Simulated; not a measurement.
Relaxation path of Pb3S3 (start arrangement: pentagonal pyramid, atoms in the order Pb-S-Pb-S-Pb-S). Level of theory: PBE0-D3(BJ)/def2-TZVP with def2 ECPs, restricted as run.

```xyz
6

Pb     2.1579     0.0000    -0.2241
S      0.6668     2.0523    -0.2241
Pb    -1.7458     1.2684    -0.2241
S     -1.7458    -1.2684    -0.2241
Pb     0.6668    -2.0523    -0.2241
S      0.0000     0.0000     1.1204
```
Charge 0, spin multiplicity 1.

Energy above the end point at the optimiser's evaluations (trial steps that it rejected included):

(evaluation, kcal/mol): (1, 94.49); (2, 59.98); (3, 42.74); (4, 28.48); (5, 17.47); (6, 7.78); (7, 9.07); (8, 3.76); (9, 1.46); (10, 0.50); (11, 0.24); (12, 0.04); (13, 0.01); (14, 0.00); (15, 0.00); (16, 0.00)

Distances along the way (Å):

```
evaluation  S2–S6
----------  -----
1            2.54
4            2.50
7            1.94
10           2.10
13           2.11
16           2.11
```

Outcome: the atoms rearrange to a network that is three-dimensional, 9 bonds (3 Pb with 3 neighbours, 1 S with 2 neighbours, 1 S with 3 neighbours, 1 S with 4 neighbours); minimum (C1). Spin–orbit coupling is left out, which matters for heavy atoms. The multiplicity was held at 1; other spin states were not compared, and one may lie lower. Another start of this set ends 42.0 kcal/mol lower at this level (three-dimensional, 8 bonds (1 Pb with 2 neighbours, 2 Pb with 3 neighbours, 1 S with 2 neighbours, 2 S with 3 neighbours); C2v).
